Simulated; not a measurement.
Species: Ba25+. Configuration: [Ar] 3d10 4s2 4p1. All-electron calculation, scalar-relativistic Kohn-Sham, AM05, spin-polarised, spherical densities, point nucleus; open shells are filled with parallel spins first (spin-orbit coupling, left out, can overturn this in heavy ions). Program: a radial shooting solver on a logarithmic mesh with Libxc functionals.

Local quantities along the radius. ELF = 1/(1 + alpha^2) is the electron localisation function; alpha = (tau - tau_W)/tau_unif compares the Pauli kinetic energy density with that of the uniform gas (summed over spins). tau is taken from the large components.

```
   r/bohr * ELF (the largest magnitude, 0.999, reaches the edge; | marks zero)
 0.001463 |                                                      *
 0.001875 |                                                      *
 0.002384 |                                                      *
 0.003055 |                                                      *
 0.003914 |                                                      *
 0.004976 |                                                      *
 0.006377 |                                                      *
 0.008106 |                                                      *
  0.01039 |                                                      *
  0.01331 |                                                     *
  0.01692 |                                                  *
  0.02169 |                                           *
  0.02757 |                            *
  0.03533 |                 *
  0.04527 |                   *
  0.05755 |                               *
  0.07375 |                                        *
  0.09375 |                                      *
   0.1201 |                        *
    0.154 |                 *
   0.1957 |                              *
   0.2508 |                                         *
   0.3188 |                                       *
   0.4086 |                    *
   0.5236 |           *
   0.6656 |                               *
   0.8529 |                                         *
    1.084 |                  *
    1.389 |*
     1.78 *
```

On this mesh the ELF has minima near r = 0.040, 0.15, 0.52 bohr, which separate the shells, and maxima near 0.0010 (1.00), 0.083 (0.76), 0.28 (0.78), 0.85 (0.76).

The run behind this took 0.22 s of wall time on one thread of Intel Xeon Platinum 8488C. The host was shared with other jobs.
